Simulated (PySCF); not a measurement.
## Partial charges of `C=CCP1C=C1F`

Compound: C₅H₆FP.
Numbering: `[CH2:1]=[CH:2][CH2:3][P:4]1[CH:5]=[C:6]1[F:7]` (hydrogens: H8, H9 on C1; H10 on C2; H11, H12 on C3; H13 on C5)

Structure used (GFN2-xTB), in Å, numbered top down from 1:
```
atom  x, y, z in Å
C1    -1.679    0.496    0.588
C2    -0.859   -0.534    0.468
C3    -0.356   -1.052   -0.829
P4     1.436   -0.550   -1.204
C5     1.538    1.152   -0.471
C6     1.958    0.230    0.356
F7     2.463    0.062    1.565
H8    -2.062    1.016   -0.275
H9    -2.012    0.851    1.548
H10   -0.487   -1.038    1.351
H11   -0.374   -2.145   -0.849
H12   -0.961   -0.688   -1.664
H13    1.391    2.200   -0.604
```

Density: PBE0/pcSseg-1 (PySCF); schemes: Mulliken, IAO, Hirshfeld and ESP-fitted. Isolated species at its GFN2-xTB geometry (one conformer only).

At which atom do the 4 schemes differ most?

At C3: from -0.463 (IAO) to +0.431 e (ESP-fitted), 0.894 e apart.

Do the Mulliken, IAO, Hirshfeld and ESP-fitted schemes agree on where the charge is lowest?

The schemes don't all agree: Mulliken C3 (-0.419); IAO C3 (-0.463); Hirshfeld C3 (-0.128); ESP-fitted C1 (-0.540).

Do the Mulliken, IAO, Hirshfeld and ESP-fitted schemes agree on where the charge is highest?

The schemes don't all agree: Mulliken P4 (+0.392); IAO P4 (+0.456); Hirshfeld P4 (+0.133); ESP-fitted C3 (+0.431).

Tabulate the Mulliken, IAO, Hirshfeld and ESP-fitted charges.

In e:

| atom | environment | Mulliken | IAO | Hirshfeld | ESP-fitted |
| --- | --- | --- | --- | --- | --- |
| C1 | terminal =CH2 carbon | -0.136 | -0.325 | -0.107 | -0.540 |
| C2 | alkene CH carbon | -0.241 | -0.131 | -0.047 | -0.361 |
| C3 | sp3 carbon bound to phosphorus | -0.419 | -0.463 | -0.128 | +0.431 |
| P4 | phosphine phosphorus | +0.392 | +0.456 | +0.133 | -0.234 |
| C5 | alkene CH carbon | -0.264 | -0.371 | -0.112 | -0.181 |
| C6 | vinylic C–F carbon | +0.127 | +0.127 | +0.035 | +0.228 |
| F7 | vinyl fluorine | -0.220 | -0.221 | -0.060 | -0.139 |
| H8 | vinylic hydrogen | +0.105 | +0.142 | +0.043 | +0.230 |
| H9 | vinylic hydrogen | +0.118 | +0.152 | +0.046 | +0.228 |
| H10 | vinylic hydrogen | +0.114 | +0.146 | +0.043 | +0.216 |
| H11 | methylene hydrogen | +0.161 | +0.156 | +0.042 | -0.045 |
| H12 | methylene hydrogen | +0.153 | +0.150 | +0.043 | -0.006 |
| H13 | vinylic hydrogen | +0.110 | +0.181 | +0.071 | +0.173 |

Mean size of the charges over all atoms: IAO 0.232 e, ESP-fitted 0.232 e, Mulliken 0.197 e, Hirshfeld 0.070 e. Each set sums to the total charge, 0, to within 0.001 e. The IAO scheme projects the occupied orbitals on a minimal set of polarised atomic orbitals and counts the electrons in each atom's part of it.

How closely do the schemes follow one another over all atoms?

Correlation coefficient and root-mean-square difference: IAO with Hirshfeld 1.00, 0.184 e; Mulliken with IAO 0.97, 0.075 e; Mulliken with Hirshfeld 0.95, 0.149 e; Hirshfeld with ESP-fitted 0.24, 0.263 e; IAO with ESP-fitted 0.18, 0.341 e; Mulliken with ESP-fitted 0.11, 0.331 e.

Sum the charges by element, for elements with more than one atom.

```
element  atoms  Mulliken     IAO  Hirshfeld  ESP-fitted
      C      5    -0.934  -1.163     -0.359      -0.424
      H      6    +0.762  +0.927     +0.287      +0.796
```

Timing: the PBE0/pcSseg-1 NMR shielding run behind this (13 atoms in its input) took 34 s on one thread (processor not recorded).
